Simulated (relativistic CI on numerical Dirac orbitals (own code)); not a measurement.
**Pa⁴⁺: computed level list**

Computed by Dirac-Coulomb-Breit CI, separate exchange-only KLI orbitals for each configuration, a model potential for QED, valence Slater integrals scaled by 0.85, P86 correlation energy added to each configuration (own radial code, finite nucleus).

CI space (outside the closed core [Xe] 4f14 5d10 6s2): 5f6p⁶, 6p⁶6d, 6p⁶7s, 5f6p⁵6d, 6p⁶7p, 6p⁶5g, 5f²6p⁵, 6p⁶7d, 6p⁶8s, 6p⁶6f, 6p⁶8p, 5f6p⁵6f, 5f6p⁵7s, 6p⁶7f, 6p⁶8d, 6p⁶9s, 6p⁶9p, 6p⁶10s, 6p⁶10p, 5f6p⁵7p, 5f6p⁵7d, 5f6p⁵8s, 5f6p⁵8p. Double excitations out of closed p, d and f shells are left out; levels of such configurations are missing from the list, as are those of other unlisted configurations, and high levels can miss mixing partners.

The lowest level is 5f6p⁶ ²F°5/2, with 99 % of that term; Hund's rules for 5f6p⁶ give ²F° with J = 5/2, in agreement.

```tsv
No.	Configuration	Term	J	E (cm⁻¹)	%	Next component (%)	Landé g
1	5f6p⁶	²F°	5/2	0.0	99	1 5f²6p⁵ ²F°	0.856
2	5f6p⁶	²F°	7/2	5430.1	99	1 5f²6p⁵ ²F°	1.143
3	6p⁶6d	²D	3/2	43792.5	98	2 5f6p⁵6d ²D	0.799
4	6p⁶6d	²D	5/2	50273.9	98	1 5f6p⁵6d ²D	1.200
5	6p⁶7s	²S	1/2	79503.5	99	1 5f6p⁵6d ²S	2.002
6	6p⁶7p	²P°	1/2	124007.0	100		0.666
7	5f²6p⁵	⁴G°	5/2	129008.0	91	6 ²F°	0.602
8	5f²6p⁵	⁴G°	7/2	132389.1	79	11 ⁴H°	0.963
9	5f²6p⁵	⁴G°	9/2	136322.1	71	16 ⁴H°	1.141
10	5f²6p⁵	⁴I°	11/2	138586.1	46	40 ²I°	0.969
11	5f²6p⁵	⁴D°	3/2	138756.8	50	25 ⁴F°	1.002
12	5f²6p⁵	⁴F°	5/2	139498.0	43	41 ⁴D°	1.153
13	5f²6p⁵	⁴I°	13/2	139947.7	76	19 ²I°	1.107
14	6p⁶7p	²P°	3/2	139954.9	89	7 5f²6p⁵ ⁴D°	1.300
15	5f²6p⁵	⁴D°	7/2	140503.2	35	26 ⁴F°	1.207
16	5f²6p⁵	⁴G°	11/2	140617.0	72	14 ⁴H°	1.226
17	5f²6p⁵	⁴D°	1/2	140761.2	93	6 ²P°	0.063
18	5f²6p⁵	⁴I°	15/2	141464.2	98	2 ²K°	1.197
19	5f²6p⁵	²H°	9/2	141514.6	29	21 ⁴H°	0.966
20	5f²6p⁵	²F°	5/2	142637.0	47	18 ⁴D°	1.037
21	5f²6p⁵	⁴F°	7/2	143740.2	29	25 ²F°	1.085
22	5f²6p⁵	⁴F°	9/2	145920.1	45	25 ²H°	1.134
23	5f²6p⁵	²H°	11/2	147777.3	69	13 ²I°	1.084
24	5f²6p⁵	²H°	11/2	148440.9	32	29 ⁴H°	1.068
25	5f²6p⁵	²G°	7/2	148488.6	36	22 ⁴H°	0.950
26	5f²6p⁵	²D°	3/2	148840.0	40	28 ⁴D°	0.878
27	5f²6p⁵	²G°	9/2	149441.8	43	23 ⁴G°	1.086
28	5f²6p⁵	⁴P°	5/2	149935.9	50	30 ²F°	1.291
29	5f²6p⁵	²G°	7/2	151499.5	59	11 ⁴H°	0.959
30	5f²6p⁵	²G°	9/2	151896.3	43	28 ⁴G°	1.120
```

Energies count from the lowest computed level; ° marks odd parity.

The mean weight of the leading LS term, summed over parents, in these 30 levels is 65 %, and that of the leading jj configuration (from the same eigenvectors) 78 %, so jj coupling describes them better and the LS labels are nominal.

At this charge configurations can still be misplaced by up to about 7 % of their energy. Levels and lines within the n = 5 or 6 shells can be off by up to 10 % or somewhat more, and those that change n by about 2 %, since core polarisation is missing. Levels that differ in their count of f electrons can be misplaced by several ten thousand cm⁻¹, since the correlation energy of f electrons is missing or only estimated; rates across such gaps can be off by orders of magnitude.

LS names give the leading component of a level, which can be under half, so a name can repeat, a term be missing and a line seem to break the LS rules.

Run time: the calculation behind this took 5.4 s (wall time) on one thread of Intel Xeon Platinum 8259CL (Skylake/Cascade Lake). The host was shared with other jobs, which can slow a run.
